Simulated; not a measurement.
Trial structure: O2Ti, start arrangement: linear chain, atoms in the order O-Ti-O.

```xyz
3

O      0.0000     0.0000    -2.3143
Ti     0.0000     0.0000     0.0000
O      0.0000     0.0000     2.3143
```
Charge 0, spin multiplicity 1.

### Question
What does the optimisation end at, by PBE/def2-TZVP, restricted?

### Answer
After 6 energy evaluations the energy has fallen by 134.0 kcal/mol and the network of the start is kept, and the end is a linear chain O–Ti–O. The end point (D∞h): saddle of order 2, 443i, 443i cm⁻¹. The lowest imaginary mode moves mainly O1, O3, Ti2. The symmetry of the start probably held the run here.
Pushed off the saddle, the structure relaxes by a further 47.6 kcal/mol and now the bonds are those of the previous point: a bent chain O–Ti–O (now against before: O–Ti 1.65 against 1.72 Å; sorted bond angles differing by up to 69°). The end point (C2v): minimum.

Final geometry:
```xyz
3

O      0.3632    -0.1726    -1.3566
Ti    -0.4858     0.2309     0.0000
O      0.3632    -0.1726     1.3566
```

The multiplicity was held at 1; other spin states were not compared, and one may lie lower. Bonds are judged by distance (1.2 times the sum of covalent radii, 1.32 for bridging hydrogen, 1.5 where pieces are held stiffly; atoms across a flat four-ring of two O, N, S or halogen bridges, and doubly bridged s-block atoms, are not joined).
